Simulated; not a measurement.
BSe+, multiplicity 3 (lowest of 2S+1 = 1, 3, 5 at CCSD(T)/def2-TZVPP on PBE0 minima; our sources give no spin for the ground state, which may be another), most abundant isotopes (11.0093 and 79.9165 u). Constants from fifth-degree fits in 1/R to seven points on the lowest solution found; no spin–orbit coupling, no relativity up to Kr; ω_e x_e and α_e move by some per cent with the fit.

Correlated levels freeze the inner cores; with def2 sets outer-core shells near the valence are correlated too. CBS: X⁻³ extrapolation of the correlation energy, Hartree–Fock from the larger set.

Run with an electronic-structure code. Values without a source in brackets are computed.

| level | r_e (Å) | ω_e (cm⁻¹) | ω_e x_e (cm⁻¹) | α_e (cm⁻¹) |
|---|---|---|---|---|
| PBE/def2-TZVPP | 1.8572 | 781.1 | 5.38 | 0.00429 |
| CCSD(T)/CBS(def2-TZVPP, def2-QZVPP) | 1.8414 | 797.7 | 6.27 | 0.00464 |

Question: Derive the rotational constants, the centrifugal constant, the fundamental, the zero-point energy and the force constant.

Answer: 
μ = 9.67630 u.
- PBE/def2-TZVPP: B_e = 16.8576/(μ r_e²) = 0.50508 cm⁻¹; B₀ = B_e − α_e/2 = 0.50293 cm⁻¹; D = 4B_e³/ω_e² = 8.45e-07 cm⁻¹; fundamental ω_e − 2ω_e x_e = 770 cm⁻¹; zero-point energy ω_e/2 − ω_e x_e/4 = 389 cm⁻¹; k = μ(2πcω_e)² = 348 N/m
- CCSD(T)/CBS(def2-TZVPP, def2-QZVPP): B_e = 16.8576/(μ r_e²) = 0.51382 cm⁻¹; B₀ = B_e − α_e/2 = 0.51150 cm⁻¹; D = 4B_e³/ω_e² = 8.53e-07 cm⁻¹; fundamental ω_e − 2ω_e x_e = 785 cm⁻¹; zero-point energy ω_e/2 − ω_e x_e/4 = 397 cm⁻¹; k = μ(2πcω_e)² = 363 N/m
